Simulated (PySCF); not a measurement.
C5H5In, triplet, at the geometry of the source list (the spin is typed, not shown lowest) (core potentials on In); PySCF with B3LYP/def2-SVP.

PySCF was given this input:
```python
from pyscf import gto, scf, dft

mol = gto.Mole()
mol.atom = '''
    In    1.50180000    0.15170000   -1.54640000
    C     0.36990000   -1.04090000    0.48350000
    C    -0.63820000   -0.90110000   -0.48390000
    C    -0.91920000    0.46900000   -0.62320000
    C    -0.08390000    1.17480000    0.25720000
    C     0.71380000    0.24120000    0.94120000
    H     0.72700000   -1.97450000    0.89300000
    H    -1.19070000   -1.70740000   -0.94410000
    H    -1.72360000    0.89110000   -1.20750000
    H    -0.13520000    2.23310000    0.46670000
    H     1.37820000    0.46310000    1.76370000
'''
mol.basis = 'def2-svp'
mol.ecp = {'In': 'def2-svp'}
mol.spin = 2
mol.verbose = 4
mol.build()

mf = dft.UKS(mol)
mf.xc = 'b3lyp'
mf.kernel()
```

What the program printed (banner, timings and long lists left out):

```
PySCF version 2.14.0

[INPUT] verbose = 4
[INPUT] num. atoms = 11
[INPUT] num. electrons = 56
[INPUT] charge = 0
[INPUT] spin (= nelec alpha-beta = 2S) = 2
[INPUT] symmetry False subgroup None
[INPUT] Mole.unit = angstrom
[INPUT] Symbol           X                Y                Z      unit          X                Y                Z       unit  Magmom
[INPUT]  1 In     1.501800000000   0.151700000000  -1.546400000000 AA    2.837990693872   0.286671453097  -2.922272479027 Bohr   0.0
[INPUT]  2 C      0.369900000000  -1.040900000000   0.483500000000 AA    0.699009693477  -1.967015923060   0.913682581227 Bohr   0.0
[INPUT]  3 C     -0.638200000000  -0.901100000000  -0.483900000000 AA   -1.206023212697  -1.702832210846  -0.914438471677 Bohr   0.0
[INPUT]  4 C     -0.919200000000   0.469000000000  -0.623200000000 AA   -1.737036253700   0.886281552421  -1.177677320829 Bohr   0.0
[INPUT]  5 C     -0.083900000000   1.174800000000   0.257200000000 AA   -0.158548021851   2.220050251139   0.486037559238 Bohr   0.0
[INPUT]  6 C      0.713800000000   0.241200000000   0.941200000000 AA    1.348886507715   0.455801941245   1.778610228441 Bohr   0.0
[INPUT]  7 H      0.727000000000  -1.974500000000   0.893000000000 AA    1.373830892559  -3.731264232954   1.687525429237 Bohr   0.0
[INPUT]  8 H     -1.190700000000  -1.707400000000  -0.944100000000 AA   -2.250096896520  -3.226518385082  -1.784090434202 Bohr   0.0
[INPUT]  9 H     -1.723600000000   0.891100000000  -1.207500000000 AA   -3.257131948300   1.683934949600  -2.281844295412 Bohr   0.0
[INPUT] 10 H     -0.135200000000   2.233100000000   0.466700000000 AA   -0.255490972041   4.219947408766   0.881935182335 Bohr   0.0
[INPUT] 11 H      1.378200000000   0.463100000000   1.763700000000 AA    2.604420544876   0.875132168286   3.332909965895 Bohr   0.0

nuclear repulsion = 294.312631062572
number of shells = 55
number of NR pGTOs = 216
number of NR cGTOs = 121
basis = def2-svp
ecp = {'In': 'def2-svp'}

******** <class 'pyscf.dft.uks.UKS'> ********
method = UKS
initial guess = minao
damping factor = 0
level_shift factor = 0
DIIS = <class 'pyscf.scf.diis.CDIIS'>
diis_start_cycle = 1
diis_space = 8
diis_damp = 0
SCF conv_tol = 1e-09
SCF conv_tol_grad = None
SCF max_cycles = 50
direct_scf = True
direct_scf_tol = 1e-13
number electrons alpha = 29  beta = 27
XC library pyscf.dft.libxc version 7.1.2
    S. Lehtola, C. Steigemann, M. J. T. Oliveira, and M. A. L. Marques,  SoftwareX 7, 1–5 (2018)
XC functionals = b3lyp
    P. J. Stephens, F. J. Devlin, C. F. Chabalowski, and M. J. Frisch,  J. Phys. Chem. 98, 11623 (1994)
radial grids:
    Treutler-Ahlrichs [JCP 102, 346 (1995); DOI:10.1063/1.469408] (M4) radial grids

becke partition: Becke, JCP 88, 2547 (1988); DOI:10.1063/1.454033
pruning grids: <function nwchem_prune>
grids dens level: 3
symmetrized grids: False
atomic radii adjust function: <function treutler_atomic_radii_adjust>
small_rho_cutoff = 0
Set gradient conv threshold to 3.16228e-05
tot grids = 141504
init E= -363.451239762922

cycle= 1 E= -382.057661876413  delta_E= -18.6  |g|= 1.51  |ddm|= 9.39

cycle= 2 E= -334.246454748586  delta_E= 47.8  |g|=  4.9  |ddm|= 32.7

cycle= 3 E= -382.694296741021  delta_E= -48.4  |g|= 0.991  |ddm|= 32.7

cycle= 4 E= -382.806160054324  delta_E= -0.112  |g|= 0.892  |ddm|=  3.2

cycle= 5 E= -383.314169099552  delta_E= -0.508  |g|= 0.408  |ddm|= 2.81

cycle= 6 E= -383.386338300753  delta_E= -0.0722  |g|= 0.264  |ddm|= 0.691

cycle= 7 E= -383.424472624931  delta_E= -0.0381  |g|= 0.143  |ddm|= 0.525

cycle= 8 E= -383.436725691465  delta_E= -0.0123  |g|= 0.0375  |ddm|= 0.198

cycle= 9 E= -383.439146461876  delta_E= -0.00242  |g|= 0.037  |ddm|= 0.258

cycle= 10 E= -383.440346802813  delta_E= -0.0012  |g|= 0.0345  |ddm|= 0.131

cycle= 11 E= -383.44055534736  delta_E= -0.000209  |g|= 0.0341  |ddm|= 0.0245

cycle= 12 E= -383.441359734539  delta_E= -0.000804  |g|= 0.0337  |ddm|= 0.0999

cycle= 13 E= -383.442215060177  delta_E= -0.000855  |g|= 0.0293  |ddm|= 0.097

cycle= 14 E= -383.443446760206  delta_E= -0.00123  |g|= 0.0212  |ddm|= 0.172

cycle= 15 E= -383.444350948155  delta_E= -0.000904  |g|= 0.0107  |ddm|= 0.173

cycle= 16 E= -383.444793156873  delta_E= -0.000442  |g|= 0.00651  |ddm|= 0.125

cycle= 17 E= -383.444923368093  delta_E= -0.00013  |g|= 0.0053  |ddm|= 0.0407

cycle= 18 E= -383.445032725477  delta_E= -0.000109  |g|= 0.00506  |ddm|= 0.034

cycle= 19 E= -383.445191359326  delta_E= -0.000159  |g|= 0.00502  |ddm|= 0.0612

cycle= 20 E= -383.445525025647  delta_E= -0.000334  |g|= 0.00417  |ddm|= 0.112

cycle= 21 E= -383.445804598278  delta_E= -0.00028  |g|= 0.00242  |ddm|= 0.124

cycle= 22 E= -383.445981790461  delta_E= -0.000177  |g|= 0.00202  |ddm|= 0.102

cycle= 23 E= -383.446089585407  delta_E= -0.000108  |g|= 0.00187  |ddm|= 0.121

cycle= 24 E= -383.446092346903  delta_E= -2.76e-06  |g|= 0.00127  |ddm|= 0.0111

cycle= 25 E= -383.446085330165  delta_E= 7.02e-06  |g|= 0.00126  |ddm|= 0.0332

cycle= 26 E= -383.446096403798  delta_E= -1.11e-05  |g|= 0.000988  |ddm|= 0.0125

cycle= 27 E= -383.446122058804  delta_E= -2.57e-05  |g|= 0.000816  |ddm|= 0.0359

cycle= 28 E= -383.446128403366  delta_E= -6.34e-06  |g|= 0.000811  |ddm|= 0.00854

cycle= 29 E= -383.446132945221  delta_E= -4.54e-06  |g|= 0.000796  |ddm|= 0.0052

cycle= 30 E= -383.446151747384  delta_E= -1.88e-05  |g|= 0.000824  |ddm|= 0.021

cycle= 31 E= -383.44612315848  delta_E= 2.86e-05  |g|= 0.000805  |ddm|= 0.0318

cycle= 32 E= -383.446103744648  delta_E= 1.94e-05  |g|= 0.000832  |ddm|= 0.0218

cycle= 33 E= -383.446061884084  delta_E= 4.19e-05  |g|= 0.00099  |ddm|= 0.0483

cycle= 34 E= -383.446022407187  delta_E= 3.95e-05  |g|= 0.00114  |ddm|= 0.0494

cycle= 35 E= -383.446009560693  delta_E= 1.28e-05  |g|= 0.0012  |ddm|= 0.0168

cycle= 36 E= -383.446049605336  delta_E= -4e-05  |g|= 0.000804  |ddm|= 0.0504

cycle= 37 E= -383.446018881312  delta_E= 3.07e-05  |g|= 0.000996  |ddm|= 0.0387

cycle= 38 E= -383.445810907313  delta_E= 0.000208  |g|= 0.00863  |ddm|= 0.286

cycle= 39 E= -383.445868839131  delta_E= -5.79e-05  |g|= 0.00587  |ddm|= 0.0795

cycle= 40 E= -383.445985745732  delta_E= -0.000117  |g|= 0.00189  |ddm|= 0.165

cycle= 41 E= -383.445957327987  delta_E= 2.84e-05  |g|= 0.00254  |ddm|= 0.0392

cycle= 42 E= -383.446017048114  delta_E= -5.97e-05  |g|= 0.002  |ddm|= 0.0825

cycle= 43 E= -383.445962526436  delta_E= 5.45e-05  |g|= 0.00216  |ddm|= 0.0774

cycle= 44 E= -383.445928118212  delta_E= 3.44e-05  |g|= 0.00207  |ddm|= 0.0609

cycle= 45 E= -383.445899413637  delta_E= 2.87e-05  |g|= 0.00224  |ddm|= 0.0682

cycle= 46 E= -383.445900413318  delta_E= -1e-06  |g|= 0.000507  |ddm|= 0.0205

cycle= 47 E= -383.445888861859  delta_E= 1.16e-05  |g|= 0.00183  |ddm|= 0.0445

cycle= 48 E= -383.445897996727  delta_E= -9.13e-06  |g|= 0.00103  |ddm|= 0.0347

cycle= 49 E= -383.445893352178  delta_E= 4.64e-06  |g|= 0.000388  |ddm|= 0.024

cycle= 50 E= -383.445887240571  delta_E= 6.11e-06  |g|= 0.000815  |ddm|= 0.0644
SCF not converged.
SCF energy = -383.445887240571 after 50 cycles  <S^2> = 2.0121034  2S+1 = 3.0080581
```

Convergence was not reached.
